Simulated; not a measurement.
Reactions of `CC(C)NC(C)(C)C`.

Isolated molecules relaxed with PBE0-D4/def2-TZVP; ΔE leaves out vibrations. CCSD(T)/CBS is the MP2 limit (def2-TZVPP, def2-QZVPP) plus CCSD(T) − MP2 in def2-TZVPP, frozen cores. def2 core potentials past Kr. For Ga, Sn, Zr outer-core shells are correlated without core-valence functions, which leaves a few kJ/mol of doubt a bond. Scalar relativity is left out up to krypton. One conformer a species, not always the lowest.

**Question.** Order these by ΔE at CCSD(T)/CBS, lowest first. (Best estimate.)
A. `CC(C)NC(C)(C)C` + `[OH][SnH2][SH]` → `C[O][SnH2][SH]` + `CCNC(C)(C)C`
B. `CC(C)NC(C)(C)C` + `[OH][GaH][F]` → `CC(C)[O][GaH][F]` + `CC(C)(C)N`
C. `CC(C)NC(C)(C)C` + `[SiH3]N[SiH2]Cl` → `CN([SiH3])[SiH2]Cl` + `CCNC(C)(C)C`
D. `CC(C)NC(C)(C)C` + `C[O][Zr]([NH2])([Cl])[O]C` → `C[O][Zr]([Cl])([NH]C(C)C)[O]C` + `CC(C)(C)N`

**Answer.** D (-0.19 eV), B (-0.06 eV), C (+0.49 eV), A (+0.74 eV).

Largest T1 diagnostic: 0.016, for `C[O][Zr]([NH2])([Cl])[O]C`.

Wall-clock times of runs on species here: PBE0-D4/def2-TZVP vibrational analysis (6 runs), 46 s to 5.1 min each. They ran on 2 to 4 threads of various AMD EPYC processors (where recorded), plus one NVIDIA H100 GPU for one of the runs. Some shared hosts and GPUs; development build.
